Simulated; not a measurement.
Problem. The table gives one normalised radial function P(r) = r R(r) of Es93+ in [He] 2s2 2p2 (r in bohr). Method: non-relativistic Kohn-Sham, PBE, spin-polarised, spherical densities, point nucleus; open shells are filled with parallel spins first (spin-orbit coupling, left out, can overturn this in heavy ions); relativity is left out, which matters for an element this heavy; computed with a radial shooting solver on a logarithmic mesh with Libxc functionals.

r,P
0.000509,0.0048
0.0007009,0.0090
0.000973,0.0172
0.00134,0.0319
0.00186,0.0600
0.002562,0.1099
0.003528,0.1987
0.004897,0.3579
0.006744,0.6198
0.009287,1.0373
0.01289,1.6751
0.01775,2.5049
0.02465,3.4508
0.03394,4.1694
0.04674,4.2629
0.06489,3.4331
0.08936,2.0156
0.1231,0.7645
0.1708,0.1511
0.2352,0.0134
0.3266,0.0003
0.4497,0.0000

Which n and l does it have? It may be an empty orbital.

Solution. n = 2, l = 1: the number of nodes gives n - l - 1 = 0, the rise at small r (about r^(l+1)) gives l, and the extent must fit the shell. The curve is that of 2p down; the table hardly tells the two spins apart. 2p down (empty): eigenvalue -30555 eV, 0 radial nodes, <r> = 0.0520 bohr, 90 % of the charge inside 0.0833 bohr.

Run time: the run behind this took 0.09 s on one thread (processor not recorded).
